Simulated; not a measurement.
Program: an electronic-structure code.

C6H12BNSi2, SMILES `BN([SiH2][SiH3])c1ccccc1` at its PBE0-D4/def2-TZVP geometry, where that method's forces vanish. The species carries charge 0 and has multiplicity 1.

```
atom   x (Å)   y (Å)   z (Å)
  B1   0.455  -2.596   0.796
  N2   0.102  -1.238   0.805
 Si3   0.101  -0.292   2.301
 Si4   1.119   1.784   1.912
  C5  -0.232  -0.539  -0.387
  C6  -1.354   0.283  -0.427
  C7  -1.666   0.986  -1.580
  C8  -0.864   0.875  -2.705
  C9   0.256   0.057  -2.667
 C10   0.577  -0.640  -1.514
 H11   0.756  -3.119   1.829
 H12   0.441  -3.203  -0.234
 H13  -1.288  -0.085   2.799
 H14   0.839  -1.082   3.316
 H15   2.355   1.596   1.106
 H16   1.489   2.387   3.222
 H17   0.211   2.722   1.201
 H18  -1.998   0.355   0.443
 H19  -2.546   1.619  -1.598
 H20  -1.108   1.425  -3.606
 H21   0.894  -0.031  -3.538
 H22   1.461  -1.264  -1.475
```

Question: For each bond, give half the difference of the two atoms' forces along it (eV/Å; positive pushes the atoms apart) under PBE-D4, r2SCAN-D4, B3LYP-D4, ωB97M-V in def2-TZVPP. (Best estimate.)

Answer: The calculation gave: 
| bond | length (Å) | PBE-D4 | r2SCAN-D4 | B3LYP-D4 | ωB97M-V |
| --- | --- | --- | --- | --- | --- |
| B1–H11 | 1.196 | -0.01 | -0.08 | -0.11 | -0.11 |
| B1–H12 | 1.196 | 0.01 | -0.07 | -0.12 | -0.12 |
| Si3–H13 | 1.491 | 0.05 | -0.03 | -0.10 | -0.12 |
| Si3–H14 | 1.483 | 0.05 | -0.04 | -0.12 | -0.14 |
| Si4–H15 | 1.487 | 0.09 | -0.01 | -0.06 | -0.09 |
| Si4–H16 | 1.489 | 0.08 | -0.03 | -0.07 | -0.10 |
| Si4–H17 | 1.486 | 0.09 | -0.01 | -0.07 | -0.09 |
| C5–C10 | 1.391 | 0.09 | 0.04 | 0.02 | -0.07 |
| C7–C8 | 1.386 | 0.13 | 0.09 | 0.11 | 0.04 |
| C7–H19 | 1.084 | 0.00 | -0.09 | -0.14 | -0.10 |
| C8–C9 | 1.388 | 0.11 | 0.09 | 0.11 | 0.05 |
| C8–H20 | 1.083 | 0.00 | -0.09 | -0.14 | -0.09 |
| C9–C10 | 1.384 | 0.11 | 0.09 | 0.10 | 0.07 |
| C10–H22 | 1.083 | 0.00 | -0.10 | -0.15 | -0.08 |

B3LYP here is the variant with VWN-RPA as its local correlation; programs differ in this.

Wall-clock times of runs on this molecule (22 atoms): B3LYP-D4/def2-TZVPP single point, 5 s; B97M-V/def2-TZVPP single point, 6.5 s; PBE-D4/def2-TZVPP single point, 6.5 s; PBE0-D4/def2-TZVPP single point, 7 s; wB97M-V/def2-TZVPP single point, 11 s; PBE0-D4/def2-TZVP relaxation, 34 s. They ran on one NVIDIA H100 GPU, with 4 threads of AMD EPYC 7R13. The hosts and some GPUs were shared, so the times are rough. The program was a development build.
